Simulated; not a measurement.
C₂H₅NSi (`C1=N[SiH2]C1`). The species carries charge 0 and has multiplicity 1.

```
atom   x (Å)   y (Å)   z (Å)
  C1   0.147   0.270  -1.145
  N2   0.114  -1.012  -1.126
 Si3  -0.101  -0.947   0.642
  C4  -0.007   0.894   0.230
  H5   0.273   0.844  -2.073
  H6   1.008  -1.542   1.433
  H7  -1.396  -1.484   1.137
  H8   0.863   1.467   0.559
  H9  -0.901   1.511   0.343
```

Problem. What are the harmonic wavenumbers in cm⁻¹ at PBE0-D4/def2-TZVP (finite differences of forces, unscaled)? (An estimate is asked.)

Solution. The calculation gave: 218, 493, 582, 644, 675, 780, 796, 867, 872, 940, 971, 1118, 1129, 1317, 1419, 1627, 2222, 2230, 3041, 3082, 3135.

Problem. Is this a minimum?

Solution. Yes, all 21 modes are real.

Problem. Give the ideal-gas thermochemistry at 298.15 K and 1 bar (rigid rotor, harmonic oscillator; point group Cs, symmetry number 1).

Solution. Zero-point energy 168.4 kJ/mol; H(298) − E = 182.6 kJ/mol; entropy 284.2 J/(mol·K), of which translation 162.0, rotation 101.3, vibration 20.9; G(298) − E = 97.9 kJ/mol.

Problem. Rotational constants (cm⁻¹)?

Solution. 0.3592, 0.2538, 0.1617.

Wall times of runs on this molecule (9 atoms): PBE0-D4/def2-TZVP relaxation, 23 s; PBE0-D4/def2-TZVP vibrational analysis, 2.1 min. They ran on 2 threads of Arm Neoverse V1. The hosts were shared, and the program was a development build.
